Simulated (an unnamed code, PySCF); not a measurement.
Positional isomers: furan fluoro+boryl. Gas-phase values, no solvent. One relaxed conformer stands for each flexible species; it need not be the lowest. Strings in code marks are SMILES.

Quantity: electronic energy of isomers of C4H4BFO relative to `Bc1ccc(F)o1`, in kcal/mol. The restricted reference of `Bc1cc(F)co1`, `Bc1ccc(F)o1`, `Bc1coc(F)c1`, `Bc1cocc1F` and `Bc1occc1F` is unstable towards unrestricted orbitals.

Level 1: frozen-core CCSD(T)/cc-pVTZ // B3LYP-D3(BJ)/def2-SVP (unnamed code)
Level 2: PBE-D3(BJ)/def2-TZVP // B3LYP-D3(BJ)/def2-SVP (PySCF)
Level 3: frozen-core MP2/cc-pVTZ // B3LYP-D3(BJ)/def2-SVP (unnamed code)
Level 4: frozen-core MP2/6-31G* // B3LYP-D3(BJ)/def2-SVP (PySCF)

| species | level 1 | level 2 | level 3 | level 4 |
|---|---|---|---|---|
| `Bc1coc(F)c1` | 4.29 | 6.35 | 4.64 | 4.68 |
| `Bc1cocc1F` | 7.12 | 8.82 | 7.86 | 7.42 |
| `Bc1ccoc1F` | 2.21 | 4.38 | 2.75 | 2.69 |
| `Bc1cc(F)co1` | 6.03 | 5.74 | 5.92 | 5.42 |
| `Bc1occc1F` | 3.48 | 3.30 | 3.67 | 3.04 |
